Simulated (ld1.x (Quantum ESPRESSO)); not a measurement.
# Building the PAW potential for ruthenium (revPBE, scalar-relativistic).

ld1.x (Quantum ESPRESSO) 7.5 input, shortened:

```
&input
   title='Ru', zed=44., rel=1, dft='REVPBE', iswitch=3,
   config='[Kr] 4d7 5s1 5p0'
 /
 &inputp
   pseudotype=3, lpaw=.true., tm=.true., lloc=-1, rcloc=2.30,
   nlcc=.true., new_core_ps=.true.,
   which_augfun='PSQ', rmatch_augfun_nc=.true.
 /
6
5S  1  0   1.00   0.00  1.80  2.30  0.0
5S  1  0   0.00   0.05  1.80  2.30  0.0
4P  2  1   6.00   0.00  1.50  1.65  0.0
5P  3  1   0.00   0.00  1.50  1.65  0.0
4D  3  2   7.00   0.00  1.25  1.50  0.0
4D  3  2   0.00   3.65  1.25  1.50  0.0
 &test
   configts(1)='4p6 4d7 5s1 5p0'
 /
```

Question: Does this generation succeed?

Answer: No. ld1.x (Quantum ESPRESSO) 7.5 stopped with "run_pseudo: Errors in PS-KS equation": the pseudo-atom solver did not find the valence states with the expected number of nodes, which is the usual sign of a ghost state. Before that it printed "Warning: n=1, l=0 expected 0 nodes, found 1".

Time and hardware: the run behind this lasted 0.82 s of wall time on one thread (processor not recorded).
